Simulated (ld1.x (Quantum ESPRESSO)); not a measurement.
## LDA (PZ) ultrasoft dataset for Es, fully relativistic all-electron reference.

ld1.x (Quantum ESPRESSO) 7.5 input, shortened:

```
&input
   title='Es', zed=99., rel=2, dft='PZ', iswitch=3,
   config='[Rn] 5f10 6d1 7s2 7p0', rel_dist='average'
 /
 &inputp
   pseudotype=3, tm=.true., lloc=-1, rcloc=2.70,
   nlcc=.false.,
   which_augfun='PSQ', rmatch_augfun_nc=.true.
 /
8
6S  1  0   2.00   0.00  1.60  2.05  0.0
7S  2  0   2.00   0.00  1.60  2.05  0.0
6P  2  1   6.00   0.00  2.30  2.80  0.0
7P  3  1   0.00   0.00  2.30  2.80  0.0
6D  3  2   1.00   0.00  2.65  3.40  0.0
6D  3  2   0.00   4.30  2.65  3.40  0.0
5F  4  3  10.00   0.00  0.35  0.35  0.0
5F  4  3   0.00   0.75  0.35  0.35  0.0
 &test
   configts(1)='5f10 6s2 6p6 6d1 7s2 7p0'
 /
```

Open shells are filled in proportion to 2j + 1 (rel_dist='average').

All-electron outer shells of the reference configuration (LDA (PZ), scalar-relativistic, ld1.x):

```csv
shell,level (eV),outermost node (bohr),outermost maximum (bohr)
5p,-277.70,0.36,0.62
5d,-136.90,0.38,0.69
6s,-62.44,0.67,1.15
6p,-27.83,0.77,1.41
5f,-9.14,0.38,0.84
7s,-4.97,1.51,3.06
6d,-1.89,0.92,2.18
7p,-1.17,1.97,4.68
```

Problem. Does the generator finish with these settings?

Solution. No. ld1.x (Quantum ESPRESSO) 7.5 stopped with "find_q: too many iterations": no Bessel wave vectors were found that match the logarithmic derivative at the chosen radius. The 5f radius of 0.35 bohr lies inside the outermost node of the all-electron wave at 0.38 bohr.

Cost: the run behind this lasted 1.6 s of wall time on one thread (processor not recorded).
